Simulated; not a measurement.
Consider the formal exchange of groups at the Se–C bond: `CC(F)(F)[SeH]` + `[Cl][InH][Cl]` → `[Cl][In]([Cl])[SeH]` + `CC(F)F`.

Computed with an electronic-structure code on PBE0-D4/def2-TZVP structures; ΔE is electronic, products minus reactants. CCSD(T)/CBS is the MP2 limit (def2-TZVPP, def2-QZVPP) plus CCSD(T) − MP2 in def2-TZVPP, frozen cores. DFT in def2-TZVPP. def2 core potentials past Kr. For In, Se outer-core shells are correlated without core-valence functions, which leaves a few kJ/mol of doubt a bond. Scalar relativity is left out up to krypton. Each species was taken in one conformer, which may not be the lowest.

```tsv
level	ΔE (eV)
LDA (SPW92)	-1.45
PBE-D4	-1.56
revPBE-D4	-1.51
r2SCANh-D4	-1.63
HF/def2-SVP	-1.92
CCSD/def2-TZVPP	-1.67
MP2/CBS(def2)	-1.75
CCSD/CBS(def2)	-1.72
```

(1) What does CCSD(T)/CBS give? (An estimate is asked.)

Largest T1 diagnostic among the species: 0.013.

Results:

(1) The calculation gave: -1.69 eV. The listed levels differ from it by 0.24, 0.13, 0.18, 0.06, -0.23, 0.02, -0.06, -0.03 eV.

In def2-TZVPP, CCSD(T) changes the Hartree–Fock value by +0.22 eV (the triples alone add +0.03 eV) and MP2 changes it by +0.16 eV. Leaving LDA and LC-ωPBE aside and taking each functional with its dispersion term where it has one, the values, not all of them listed here, spread over 0.25 eV, from BHLYP-D4 to revPBE-D4. LDA lies +0.13 eV from PBE without D4. From r2SCAN to r2SCAN0 (25 % exact exchange), in def2-TZVPP and without D4, ΔE moves by −0.07 eV.

CCSD(T)/CBS has its own doubt, a few kJ/mol and more with outer-core shells, so smaller differences from it don't rank the levels.

Wall-clock times of runs on species here (4 to 9 atoms): revPBE-D4/def2-TZVPP single point (4 runs), 1.1 to 1.9 s each; BHLYP-D4/def2-TZVPP single point (4 runs), 1.9 to 3.3 s each; MP2/def2-QZVPP single point (4 runs), 6 to 17 s each; PBE0-D4/def2-TZVP vibrational analysis (4 runs), 38 to 89 s each. They ran on 2 to 4 threads of Arm Neoverse V1 or Intel Xeon Platinum 8581C (where recorded). Some hosts were shared with other jobs. The program was a development build.
